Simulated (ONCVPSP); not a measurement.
# LDA (Perdew-Wang 92) ONCV dataset for Sn (Z = 50), scalar-relativistic all-electron reference.

Input for ONCVPSP 4.0.1:

```
# ATOM AND REFERENCE CONFIGURATION
# atsym  z   nc   nv     iexc    psfile
  Sn 50.00    8    3  -001012      upf
#
#   n    l    f
    1    0    2.00
    2    0    2.00
    2    1    6.00
    3    0    2.00
    3    1    6.00
    3    2   10.00
    4    0    2.00
    4    1    6.00
    4    2   10.00
    5    0    2.00
    5    1    1.00
#
# PSEUDOPOTENTIAL AND OPTIMIZATION
# lmax
    2
#
#   l,   rc,      ep,       ncon, nbas, qcut
    0    0.90    0.00    4    9    6.30
    1    2.20    0.00    5   10    3.40
    2    1.45    0.00    3    8    9.10
#
# LOCAL POTENTIAL
# lloc, lpopt,  rc(5),   dvloc0
    4    4    0.75    1.00
#
# VANDERBILT-KLEINMAN-BYLANDER PROJECTORs
# l, nproj, debl
    0    1    1.70
    1    2    2.30
    2    2    3.90
#
# MODEL CORE CHARGE
# icmod, fcfact, rcfact
    3    3.00    1.45
#
# LOG DERIVATIVE ANALYSIS
# epsh1, epsh2, depsh
   -3.00    5.00    0.02
#
# OUTPUT GRID
# rlmax, drl
    6.00    0.01
#
# TEST CONFIGURATIONS
# ncnf
    4
# nvcnf
#   n    l    f
    3
    4    2   10.00
    5    0    2.00
    5    1    2.00
#
    3
    4    2   10.00
    5    0    2.00
    5    1    0.00
#
    3
    4    2   10.00
    5    0    1.00
    5    1    0.00
#
    3
    4    2   10.00
    5    0    1.00
    5    1    2.00
#
```

Command:

```bash
oncvpsp.x < Sn.dat > Sn.out
```

Resulting log (shortened: citation, most of the input echo, consistency checks and plot data are left out):

```
[... start of the log left out ...]
    Residual kinetic energy error=  2.19D-05 Ha

    Energy error per electron        Cutoff
         Ha          eV             Ha
         0.01000     0.27211       28.24
         0.00100     0.02721       33.95
         0.00010     0.00272       38.37
         0.00001     0.00027       63.49

Calculating optimized projector #   2

 for l=   2

    Fraction of norm inside rc  0.080366
    Optimizing pswf for qcut=   9.11 a_B^-1,  ecut=  41.51 Ha
    Residual kinetic energy error=  5.43D-05 Ha

    Energy error per electron        Cutoff
         Ha          eV             Ha
         0.01000     0.27211       28.04
         0.00100     0.02721       34.72
         0.00010     0.00272       40.04
         0.00001     0.00027       75.64

Construct Vanderbilt / Kleinmman-Bylander projectors

B matrix Hermiticity error, ll=   1
   1   2   -1.2191E-04

  Orthonormal projector coefficients  9.3366E+00  1.0156E+00

B matrix Hermiticity error, ll=   2
   1   2   -5.2940E-04

  Orthonormal projector coefficients  6.6520E+00 -2.9799E+00
oncvpsp: lschvkbb ERROR   1   0 100
```

The run stopped because the bound-state solver with the separable projectors failed.

The run took about 1.3 s on one core of a shared server CPU.
